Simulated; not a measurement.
Consider the formal exchange of groups at a C–Ge bond: `N=[CH][GeH2][SH]` + `[F][AlH2]` → `N=[CH][AlH][F]` + `[SH][GeH3]`.

Isolated molecules relaxed with PBE0-D4/def2-TZVP; ΔE leaves out vibrations. CCSD(T)/CBS is the MP2 limit (def2-TZVPP, def2-QZVPP) plus CCSD(T) − MP2 in def2-TZVPP, frozen cores. This one scheme is used for every species. DFT in def2-TZVPP. B3LYP here is the variant with VWN-RPA as its local correlation; programs differ in this. For Ge outer-core shells are correlated without core-valence functions, which leaves a few kJ/mol of doubt a bond. Scalar relativity is left out up to krypton. Each species was taken in one conformer, which may not be the lowest.

| level | ΔE (kcal/mol) |
| --- | --- |
| PBE-D4 | -1.8 |
| PBE0-D4 | -1.7 |
| B3LYP-D4 | -1.6 |
| ωB97M-V | -1.9 |
| B3LYP | -2.4 |
| CCSD(T)/def2-TZVPP | -1.1 |
| SCS-MP2/def2-QZVPP | -0.7 |
| MP2/CBS(def2) | -0.5 |

(1) What does CCSD(T)/CBS give? (Best estimate.)

Largest T1 diagnostic among the species: 0.013.

Results:

(1) Computed: -1.3 kcal/mol. The listed levels differ from it by -0.5, -0.4, -0.3, -0.6, -1.1, 0.2, 0.6, 0.8 kcal/mol.

The D4 term adds +0.8 kcal/mol with B3LYP and +0.5 kcal/mol with PBE0; it sums over pairs of atoms, weighted by their polarisabilities, and B3LYP, whose exchange is more repulsive, gets the larger term.

CCSD(T)/CBS has its own doubt, a few kJ/mol and more with outer-core shells, so smaller differences from it don't rank the levels.

Wall-clock times of runs on species here (4 to 9 atoms): PBE-D4/def2-TZVPP single point (4 runs), 0.4 to 4.1 s each; B97M-V/def2-TZVPP single point (3 runs), 0.9 to 9.6 s each; PBE0-D4/def2-TZVP relaxation (4 runs), 1.4 to 35 s each; CCSD(T)/def2-TZVPP single point (4 runs), 0.6 s to 1.9 min each. They ran on 2 to 4 threads of various Arm Neoverse and Intel Xeon processors (where recorded). Some hosts were shared with other jobs. The program was a development build.
